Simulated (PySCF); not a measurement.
Worked example: oscillator strength and radiative lifetime

Ga(H)2(Cl)(MeCN) (C2H5ClGaN), SMILES CC#N.[Cl][GaH2] (of its parts, which are bonded in the computed structure), neutral, multiplicity 1.

The structure is a stationary point at PBE-D3(BJ)/def2-SVP. The structure was generated by enumeration; whether it is a known compound was not checked.

TDDFT-CAM-B3LYP/def2-SVPD run with PySCF 2.14.0 puts the first singlet state with f over 0.02 at 6.48 eV (vertical), with the transition dipole (0.195, 0.364, 0.000) in atomic units.

Find the oscillator strength, the wavelength and the radiative lifetime that this transition would have in vacuum if emission retraced absorption.


|μ|² = 0.1705 au, so |μ| = 1.05 D. ΔE = 6.48/27.211 = 0.2381 hartree. f = (2/3) ΔE |μ|² = 0.027 (the program prints 0.027).
λ = 1239.84/6.48 = 191 nm; ν = 52265 cm⁻¹.
Einstein's coefficient A = 0.6670 ν² f s⁻¹ (ν in cm⁻¹) = 4.9e7 s⁻¹, so τ = 1/A = 20 ns. This state is S2; the lower singlet has f = 0.005. The figure is the radiative limit of this one transition; relaxation, internal conversion, crossing to triplets and a medium change what is measured.
